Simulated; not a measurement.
`C[SiH2]B(O)Cl` + H₂O → `C[SiH2]B(O)O` + HCl  (formal hydrolysis of a B–Cl bond)

Gas-phase electronic energies from the program, PBE0-D4/def2-TZVP geometries. CCSD(T)/CBS adds triple-zeta CCSD(T) − MP2 to the extrapolated MP2 energy (def2 sets, frozen cores). This one scheme is used for every species. Functionals use def2-TZVPP. B3LYP here is the variant with VWN-RPA as its local correlation; programs differ in this. One conformer a species, not always the lowest.

```csv
level,ΔE (kJ/mol)
r2SCAN-D4,-32.3
B3LYP-D4,-32.9
ωB97X-V,-32.7
MP2/def2-TZVPP,-28.1
CCSD/def2-TZVPP,-34.8
HF/CBS(def2),-38.6
MP2/CBS(def2),-23.4
CCSD/CBS(def2),-30.0
```

(1) What does CCSD(T)/CBS give? (Best estimate.)

Largest T1 diagnostic among the species: 0.013.

Answers

(1) The calculation gave: -28.4 kJ/mol. The listed levels differ from it by -3.9, -4.5, -4.3, 0.3, -6.4, -10.2, 5.0, -1.6 kJ/mol.

The D4 term adds +3.4 kJ/mol with B3LYP and +1.8 kJ/mol with PBE0; it sums over pairs of atoms, weighted by their polarisabilities, and B3LYP, whose exchange is more repulsive, gets the larger term. In def2-TZVPP, CCSD(T) changes the Hartree–Fock value by +5.2 kJ/mol (the triples alone add +1.7 kJ/mol) and MP2 changes it by +10.3 kJ/mol.

CCSD(T)/CBS has its own doubt, a few kJ/mol and more with outer-core shells, so smaller differences from it don't rank the levels.

Wall-clock times of runs on species here (2 to 12 atoms): PBE0-D4/def2-TZVP vibrational analysis (2 runs), 0.8 to 1.5 s each on 2 threads; CCSD(T)/def2-TZVPP single point (4 runs), 0.25 s to 3.6 min each on 2 to 4 threads. They ran on Arm Neoverse V1 or Arm Neoverse V2 (where recorded). Some hosts were shared, so the times are rough. The program was a development build.
